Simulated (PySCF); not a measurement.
## Steps of a relaxation of ThOS

ThOS (singlet). PySCF 2.14.0, RKS B3LYP, Th Stuttgart RSC 1997 with ECP60, O def2-SVP, S def2-SVP; non-relativistic Hamiltonian with scalar-relativistic core potentials where named; density fitting; no spin-orbit coupling. Origin of the start: displaced along the imaginary mode. Columns: position (Å) and force (eV/Å). Energies are counted from the last step; some of the 12 steps are shown. Forces carry noise of the integration grid, about 0.01 to 0.03 eV/Å.

Run from Python with OMP_NUM_THREADS=2. Where DIIS fails, smearing, a level shift and second-order steps follow.
It took 63 s on 2 threads of Arm Neoverse V1, with other jobs on the host, from the converged density of the start.

```xyz
3
step 0  E = 0.460 eV
Th   -0.0301    0.0000    0.1788    -0.17    0.00    0.63
O     0.2500    0.0000    2.0512     0.05    0.00   -0.75
S     0.0936    0.0000   -2.3236     0.12    0.00    0.12
```

```xyz
3
step 4  E = 0.144 eV
Th   -0.4436    0.0000    0.2198     0.30    0.00    0.25
O     0.4805    0.0000    1.8847    -0.26    0.00   -1.07
S     0.2766    0.0000   -2.1982    -0.04    0.00    0.82
```

```xyz
3
step 7  E = 0.041 eV
Th   -0.5676    0.0000    0.2119     0.41    0.00    1.22
O     0.5490    0.0000    1.7637    -0.60    0.00   -1.08
S     0.3320    0.0000   -2.0693     0.19    0.00   -0.13
```

**Question.** Where does the relaxation end?

**Answer.** It converges at step 11 in Cs:
```xyz
3
step 11  E = 0
Th   -0.6340    0.0000    0.2397
O     0.5767    0.0000    1.6721
S     0.3708    0.0000   -2.0054
```

**Question.** How did the contacts change?

**Answer.** 
| contact | start (Å) | end (Å) |
| --- | --- | --- |
| Th1–O2 (O) | 1.893 | 1.876 |
| Th1–S3 (S) | 2.505 | 2.460 |
